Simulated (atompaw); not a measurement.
**Ag (Z = 47) PAW (atompaw): all-electron and pseudo phase curves**

Ag (Z = 47), PAW, made with atompaw 4.2.0.5 (PBEsol, scalar-relativistic). Core [Ar] 3d10, reference 4s2 4p6 4d10 5s1 5p0. Waves: 4s (bound): rc 1.60 bohr; 5s (bound): rc 1.75 bohr; 4p (bound): rc 1.45 bohr; 5p (bound, empty): rc 1.65 bohr; 4d (bound): rc 1.85 bohr; 4d channel at 0.45 Ry: rc 1.85 bohr; 4f channel at 0.1 Ry: rc 1.85 bohr. Local part: troulliermartins scheme with l = 4 at 0 Ry, radius 1.65 bohr. Core correction: smooth core density matched at 1.65 bohr. Augmentation charge: besselshape compensation charge, radius 1.65 bohr; PAW radius 1.85 bohr; waves and projectors: custom polynom vanderbiltortho.

The phase is arctan(r·u′/u) with u = r·R(r), unwrapped; energies in Ry, scanned from -9 to 5 Ry. A pole is an energy at which the radial function vanishes at the test radius. The pseudo phase is shifted by a multiple of π to meet the all-electron one at the reference energy, and phase errors are pseudo minus all-electron; the curves can meet again beyond the range given. Levels narrower than the energy grid can be missing from the lists of poles.

```json
{"channel": "s", "radius (bohr)": "1.86", "reference energy (Ry)": "-0.32", "poles, all-electron": "-6.79", "poles, pseudo": "-6.79", "unbroken range about the reference energy with phases within 0.05 rad": "the whole range", "phase error 1 Ry above the reference energy (rad)": "-0.001"}
{"channel": "p", "radius (bohr)": "1.86", "reference energy (Ry)": "-0.05", "poles, all-electron": "-3.92", "poles, pseudo": "-3.92", "unbroken range about the reference energy with phases within 0.05 rad": "the whole range", "phase error 1 Ry above the reference energy (rad)": "-0.000"}
{"channel": "d", "radius (bohr)": "1.86", "reference energy (Ry)": "-0.55", "poles, all-electron": "0.55", "poles, pseudo": "0.55", "unbroken range about the reference energy with phases within 0.05 rad": "the whole range", "phase error 1 Ry above the reference energy (rad)": "+0.000"}
{"channel": "f", "radius (bohr)": "1.86", "reference energy (Ry)": "0.10", "poles, all-electron": "none", "poles, pseudo": "none", "unbroken range about the reference energy with phases within 0.05 rad": "below 2.0", "phase error 1 Ry above the reference energy (rad)": "+0.004"}
```

Phases in the p channel:

```json
{"E (Ry)": "-9.00", "all-electron": "1.369", "pseudo": "1.369"}
{"E (Ry)": "-8.76", "all-electron": "1.365", "pseudo": "1.365"}
{"E (Ry)": "-8.52", "all-electron": "1.360", "pseudo": "1.360"}
{"E (Ry)": "-8.28", "all-electron": "1.356", "pseudo": "1.355"}
{"E (Ry)": "-8.04", "all-electron": "1.350", "pseudo": "1.350"}
{"E (Ry)": "-7.80", "all-electron": "1.345", "pseudo": "1.344"}
{"E (Ry)": "-7.56", "all-electron": "1.338", "pseudo": "1.338"}
{"E (Ry)": "-7.32", "all-electron": "1.331", "pseudo": "1.331"}
{"E (Ry)": "-7.08", "all-electron": "1.323", "pseudo": "1.322"}
{"E (Ry)": "-6.84", "all-electron": "1.313", "pseudo": "1.313"}
{"E (Ry)": "-6.60", "all-electron": "1.302", "pseudo": "1.302"}
{"E (Ry)": "-6.36", "all-electron": "1.288", "pseudo": "1.288"}
{"E (Ry)": "-6.12", "all-electron": "1.271", "pseudo": "1.271"}
{"E (Ry)": "-5.88", "all-electron": "1.249", "pseudo": "1.249"}
{"E (Ry)": "-5.64", "all-electron": "1.218", "pseudo": "1.218"}
{"E (Ry)": "-5.40", "all-electron": "1.172", "pseudo": "1.171"}
{"E (Ry)": "-5.16", "all-electron": "1.091", "pseudo": "1.091"}
{"E (Ry)": "-4.92", "all-electron": "0.916", "pseudo": "0.916"}
{"E (Ry)": "-4.68", "all-electron": "0.332", "pseudo": "0.331"}
{"E (Ry)": "-4.44", "all-electron": "-0.958", "pseudo": "-0.958"}
{"E (Ry)": "-4.20", "all-electron": "-1.408", "pseudo": "-1.408"}
{"E (Ry)": "-3.96", "all-electron": "-1.557", "pseudo": "-1.557"}
{"E (Ry)": "-3.72", "all-electron": "-1.630", "pseudo": "-1.630"}
{"E (Ry)": "-3.48", "all-electron": "-1.675", "pseudo": "-1.675"}
{"E (Ry)": "-3.24", "all-electron": "-1.707", "pseudo": "-1.707"}
{"E (Ry)": "-3.00", "all-electron": "-1.732", "pseudo": "-1.732"}
{"E (Ry)": "-2.76", "all-electron": "-1.752", "pseudo": "-1.753"}
{"E (Ry)": "-2.52", "all-electron": "-1.771", "pseudo": "-1.771"}
{"E (Ry)": "-2.28", "all-electron": "-1.788", "pseudo": "-1.788"}
{"E (Ry)": "-2.04", "all-electron": "-1.804", "pseudo": "-1.804"}
{"E (Ry)": "-1.80", "all-electron": "-1.820", "pseudo": "-1.820"}
{"E (Ry)": "-1.56", "all-electron": "-1.836", "pseudo": "-1.836"}
{"E (Ry)": "-1.32", "all-electron": "-1.853", "pseudo": "-1.853"}
{"E (Ry)": "-1.08", "all-electron": "-1.871", "pseudo": "-1.871"}
{"E (Ry)": "-0.84", "all-electron": "-1.890", "pseudo": "-1.890"}
{"E (Ry)": "-0.60", "all-electron": "-1.911", "pseudo": "-1.911"}
{"E (Ry)": "-0.36", "all-electron": "-1.934", "pseudo": "-1.934"}
{"E (Ry)": "-0.12", "all-electron": "-1.960", "pseudo": "-1.960"}
{"E (Ry)": "0.12", "all-electron": "-1.989", "pseudo": "-1.989"}
{"E (Ry)": "0.36", "all-electron": "-2.023", "pseudo": "-2.023"}
{"E (Ry)": "0.60", "all-electron": "-2.063", "pseudo": "-2.063"}
{"E (Ry)": "0.84", "all-electron": "-2.110", "pseudo": "-2.110"}
{"E (Ry)": "1.08", "all-electron": "-2.167", "pseudo": "-2.168"}
{"E (Ry)": "1.32", "all-electron": "-2.237", "pseudo": "-2.239"}
{"E (Ry)": "1.56", "all-electron": "-2.325", "pseudo": "-2.327"}
{"E (Ry)": "1.80", "all-electron": "-2.437", "pseudo": "-2.440"}
{"E (Ry)": "2.04", "all-electron": "-2.579", "pseudo": "-2.585"}
{"E (Ry)": "2.28", "all-electron": "-2.759", "pseudo": "-2.768"}
{"E (Ry)": "2.52", "all-electron": "-2.977", "pseudo": "-2.991"}
{"E (Ry)": "2.76", "all-electron": "-3.222", "pseudo": "-3.241"}
{"E (Ry)": "3.00", "all-electron": "-3.468", "pseudo": "-3.491"}
{"E (Ry)": "3.24", "all-electron": "-3.689", "pseudo": "-3.713"}
{"E (Ry)": "3.48", "all-electron": "-3.872", "pseudo": "-3.895"}
{"E (Ry)": "3.72", "all-electron": "-4.017", "pseudo": "-4.039"}
{"E (Ry)": "3.96", "all-electron": "-4.130", "pseudo": "-4.151"}
{"E (Ry)": "4.20", "all-electron": "-4.219", "pseudo": "-4.239"}
{"E (Ry)": "4.44", "all-electron": "-4.290", "pseudo": "-4.309"}
{"E (Ry)": "4.68", "all-electron": "-4.348", "pseudo": "-4.366"}
{"E (Ry)": "4.92", "all-electron": "-4.395", "pseudo": "-4.413"}
```

The atompaw run behind this took 3 s of wall time on one thread (processor not recorded).
